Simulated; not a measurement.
A nudged elastic band was laid between two geometries of BClFH4N (8 atoms, charge 0, multiplicity 1).

Theory: RKS PBE-D4/def2-SVP.

- movable images: 7
- climbing image: yes
- spring: 5.0 eV/Å²
- optimiser: quadratic models (default)
- start path: through a guess of the saddle point
- force threshold: 0.03 eV/Å
- iteration limit: 60
- end points: relaxed

Initial state:

```xyz
8
Properties=species:S:1:pos:R:3
B 0.007 -0.163 0.160
F 0.222 0.652 1.255
H 0.952 -0.276 -0.616
Cl -1.614 0.162 -0.701
N -0.235 -1.670 0.811
H -0.398 -2.362 0.065
H 0.572 -1.974 1.379
H -1.076 -1.649 1.410
```

Final state:

```xyz
8
Properties=species:S:1:pos:R:3
B -0.021 -0.620 -0.364
F -0.437 0.314 2.269
H 1.034 -0.046 -0.504
Cl -1.465 -0.057 -1.208
N -0.106 -1.767 0.463
H -0.940 -2.360 0.482
H 0.738 -2.226 0.810
H -0.374 -0.518 1.815
```

Problem. Which bonds break or form, and what moves?

Solution. Bonds broken: B1–F2, N5–H8. Bonds formed: F2–H8. BClFH4N becomes BClH3N + FH.

Problem. What energy profile does the band end with?

Solution. The run converged. The highest image is number 6 of 0 to 8, 1.37 eV above the first end and 0.28 eV above the last; the last end lies 1.09 eV above the first. A vibrational analysis at the climbing image gives one clearly imaginary mode, 471i cm⁻¹: a first-order saddle point. The orbitals stay closed-shell, which can raise the energy where a bond breaks towards radicals; this wasn't checked here.

```csv
image,path coordinate (Å),energy (eV),B1–F2 (Å),N5–H8 (Å),F2–H8 (Å)
0,0.00,0.00,1.38,1.03,2.65
1,0.41,0.01,1.38,1.03,2.53
2,0.83,0.03,1.38,1.03,2.42
3,1.24,0.04,1.38,1.03,2.35
4,1.66,0.16,1.41,1.04,1.94
5,2.07,0.79,1.55,1.13,1.43
6,2.48,1.37,1.85,1.46,1.06
7,2.94,1.17,2.37,1.75,0.96
8,3.40,1.09,2.82,1.86,0.95
```

Problem. What is the geometry of the highest image?

Solution. 
```xyz
8
Properties=species:S:1:pos:R:3:forces:R:3
B -0.056 -0.441 -0.034 -0.01 0.00 0.00
F -0.356 0.336 1.613 0.00 0.00 0.00
H 1.040 -0.016 -0.322 0.00 0.00 0.00
Cl -1.459 -0.010 -1.056 0.00 0.00 0.00
N -0.149 -1.759 0.681 0.02 -0.01 0.01
H -0.950 -2.354 0.443 -0.01 0.01 0.00
H 0.712 -2.310 0.749 0.00 0.00 0.00
H -0.352 -0.725 1.689 0.00 0.00 0.00
```

Problem. What are the harmonic wavenumbers there?

Solution. 471i, 224, 310, 414, 502, 691, 721, 867, 908, 968, 1088, 1162, 1229, 1516, 2073, 2608, 3462, 3561 cm⁻¹.

The run took 3.5 min on 1 thread of Arm Neoverse V1 (shared host), peak memory 0.11 GiB.
